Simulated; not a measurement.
All-electron atom: Mc I in [Rn] 5f14 6d10 7s2 7p3 (a chosen configuration; the ground configuration is not known).

Calculated with a radial shooting solver on a logarithmic mesh with Libxc functionals: Dirac Kohn-Sham, LDA (Slater exchange, Perdew-Zunger correlation), spin-unpolarised, spherical densities, point nucleus; open shells fill j = l - 1/2 first.

Energy parts (hartree):
| part | energy |
|---|---|
| total | -51197.2541 |
| kinetic | 78237.2536 |
| electron-nucleus | -146715.0845 |
| Hartree | 18002.5299 |
| exchange-correlation | -721.9532 |

Orbitals (lengths in bohr, moments of r in powers of bohr; <r^-3> diverges for s and p1/2):
orbital	occ.	eigenvalue (hartree)	<r^4>	<r^-3>	<r^2>
1s1/2	2	-7645.385	5.059e-08	-	0.0001250
2s1/2	2	-1575.941	5.946e-06	-	0.001771
2p1/2	2	-1526.327	3.095e-06	-	0.001135
2p3/2	4	-1057.967	0.00001040	82140	0.002289
3s1/2	2	-424.5464	0.0002179	-	0.01186
3p1/2	2	-402.9435	0.0001767	-	0.01037
3p3/2	4	-289.0122	0.0004222	22620	0.01640
3d3/2	4	-259.7279	0.0002522	4109	0.01196
3d5/2	6	-241.1612	0.0003117	2665	0.01345
4s1/2	2	-122.9543	0.004098	-	0.05346
4p1/2	2	-112.8341	0.003965	-	0.05197
4p3/2	4	-80.06638	0.008351	6713	0.07607
4d3/2	4	-65.74367	0.007818	1200	0.07180
4d5/2	6	-60.67509	0.009283	748.1	0.07847
4f5/2	6	-41.90393	0.007420	205.5	0.06651
4f7/2	8	-40.39898	0.008034	185.0	0.06940
5s1/2	2	-32.88912	0.05807	-	0.2046
5p1/2	2	-28.41010	0.06345	-	0.2124
5p3/2	4	-18.80070	0.1320	1961	0.3066
5d3/2	4	-12.70234	0.1699	319.8	0.3416
5d5/2	6	-11.38600	0.2032	194.9	0.3736
6s1/2	2	-6.45168	0.9389	-	0.8217
6p1/2	2	-4.80081	1.228	-	0.9309
5f5/2	6	-4.12619	0.3903	41.15	0.4901
5f7/2	8	-3.83444	0.4297	36.40	0.5135
6p3/2	4	-2.65705	3.018	410.5	1.447
6d3/2	4	-0.82946	8.784	45.74	2.327
6d5/2	6	-0.64897	12.14	25.92	2.703
7s1/2	2	-0.63464	35.47	-	4.834
7p1/2	2	-0.27989	93.83	-	7.504
7p3/2	1	-0.10162	502.5	25.76	16.78

The highest occupied level is 7p3/2 at -2.765 eV. The density falls to 0.001 e/bohr^3 at r = 4.69 bohr.

The run behind this took 0.32 s of wall time on one thread (processor not recorded).
